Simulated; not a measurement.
Results of a calculation; reference values are marked as such.
Neutral darmstadtium, configuration [Rn] 5f14 6d9 7s1 (a chosen configuration; the ground configuration is not known). Level of theory: scalar-relativistic Kohn-Sham, PBE, spin-polarised, spherical densities, point nucleus; open shells are filled with parallel spins first (spin-orbit coupling, left out, can overturn this in heavy ions); hard spherical wall at 6 bohr (a radial shooting solver on a logarithmic mesh with Libxc functionals).

Unscreened Slater integrals over Kohn-Sham orbitals (cm^-1). They are taken over the spin-up orbitals. Empty in this configuration: 7p.

integral    value
F0(6d,6d)  103610
F2(6d,6d)   53759
F4(6d,6d)   35456
F0(6d,7s)   86489
G2(6d,7s)   32594
F0(6d,6p)  122480
F2(6d,6p)   57420
G1(6d,6p)   62765
G3(6d,6p)   39277
F0(6d,5f)  132290
F2(6d,5f)   36815
F4(6d,5f)   17873
G1(6d,5f)   12522
G3(6d,5f)   11048
G5(6d,5f)  8849.9
F0(6d,7p)   69525
F2(6d,7p)   26563
G1(6d,7p)   16198
G3(6d,7p)   12094
F0(7s,7s)   77717
F0(7s,6p)   94720
G1(7s,6p)   10559
F0(7s,5f)   99076
G3(7s,5f)  3898.7
F0(7s,7p)   65835
G1(7s,7p)   36166
F0(6p,6p)  160200
F2(6p,6p)   87641
F0(6p,5f)  188020
F2(6p,5f)   76083
G2(6p,5f)   37546
G4(6p,5f)   29710
F0(6p,7p)   73081
F2(6p,7p)   16793
G0(6p,7p)  2639.2
G2(6p,7p)  3636.5
F0(5f,5f)  263330
F2(5f,5f)  133980
F4(5f,5f)   89206
F6(5f,5f)   66246
F0(5f,7p)   75270
F2(5f,7p)  9700.7
G2(5f,7p)  2175.6
G4(5f,7p)  1956.6
F0(7p,7p)   59695
F2(7p,7p)   34728

Derived for the open shells (J is the average intra-shell exchange parameter used in DFT+U). 6d: Racah B = F2/49 - 5 F4/441 = 695.1 cm^-1, C = 35 F4/441 = 2814 cm^-1, C/B = 4.05, F4/F2 = 0.660, J = (F2 + F4)/14 = 6372 cm^-1.

The calculation behind this took 0.4 s (wall time) on one thread (processor not recorded).
